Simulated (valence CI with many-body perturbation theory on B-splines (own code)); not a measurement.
**Cm XLVIII: key properties**

Calculated by valence CI with perturbative core correlation (CI+MBPT): three valence electrons over a frozen Dirac-Fock core [Kr] 4d10, a basis of 7 s, 7 p, 7 d, 7 f, 4 g, 2 h functions for each j, with the one-electron correlation potential Σ1 (screened to all orders), the two-electron term Σ2, the three-electron term Σ3, Breit, model QED; selected single and double excitations, second order for the rest, scaled by the run's own slope (own B-spline code, finite nucleus).

The last digits are not significant, and no measured levels were compared; by estimate large intervals hold to a few tenths of a per cent, small ones and those within an open d or f shell to about a per cent. The list stops below the first excitations out of the core.

Levels are named by their leading jj configuration (3d3/2^4 stands for four electrons in 3d with j = 3/2), which in mixed levels can hold well under half, so a name can repeat and another be missing.

Rates and lifetimes use the calculated energies. Strong lines usually hold to 10 to 20 %, long lifetimes can be off by a factor of two.

(1) What is the ground level?

(2) How well does LS coupling describe the low levels?

(3) What is the ionisation energy?

## Answers

(1) (4f5/2^3) J=9/2, composition 61 % 4f³ ⁴I° + 32 % 4f³ ²H° + 6 % 4f³ ²G°, g = 0.807.

(2) Among the lowest 20 levels the leading LS term, summed over configurations, holds 50 % on average. For single configurations the figures are 50 % in LS and 95 % in jj coupling. Terms mix most in the J = 9/2 level at 32.670 eV, where the leading one holds 34 %.

(3) 2430.1 eV; NIST lists 2410 ± 120 eV (theoretical).

The run behind this took 44 s on one thread of Intel Xeon at 2.3 GHz. The host was shared with other jobs.
